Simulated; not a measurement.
Relaxation path of C3H8Ge2 (drawn as [H][Ge@SP3]1=[GeH][CH]1CC). Level of theory: PBE0-D3(BJ)/def2-TZVP, restricted.

```xyz
13

C     -1.8813    -0.1323     0.1705
Ge     2.3791     0.8379    -0.0720
Ge     1.7808    -1.2462     0.3001
C      0.5208     0.2331     0.5143
C     -0.6040     0.3847    -0.5015
H     -2.4866     0.7528     0.5059
H     -2.4586    -0.7853    -0.5128
H     -1.6294    -0.7224     1.0750
H      3.1502     1.5594    -1.1380
H      1.9835    -2.8246     0.3957
H      0.3750     0.7016     1.5081
H     -0.7399     1.4378    -0.8245
H     -0.3895    -0.1965    -1.4208
```
Charge 0, spin multiplicity 1.

Energy above the end point at the optimiser's evaluations (trial steps that it rejected included):

(evaluation, kcal/mol): (1, 54.89); (2, 44.58); (4, 37.25); (5, 35.04); (6, 32.68); (8, 29.00); (9, 28.05); (10, 27.08); (11, 25.83); (13, 21.81); (14, 20.19); (15, 19.02); (17, 18.14); (18, 17.97); (19, 17.28); (21, 14.05); (22, 11.47); (23, 8.48); (25, 2.24); (26, 1.86); (27, 0.94); (29, 0.18); (30, 0.21); (31, 0.08); (32, 0.05); (34, 0.01); (35, 0.01); (36, 0.00); (38, 0.00); (39, 0.00)

Distances along the way (Å):

```csv
evaluation,Ge2–H10,Ge3–H9
1,3.71,3.44
8,3.95,2.76
16,3.63,1.81
23,2.58,1.82
31,1.81,1.80
39,1.80,1.80
```

Outcome: it rearranges (formed Ge2–H10, Ge3–H9); minimum (C1).
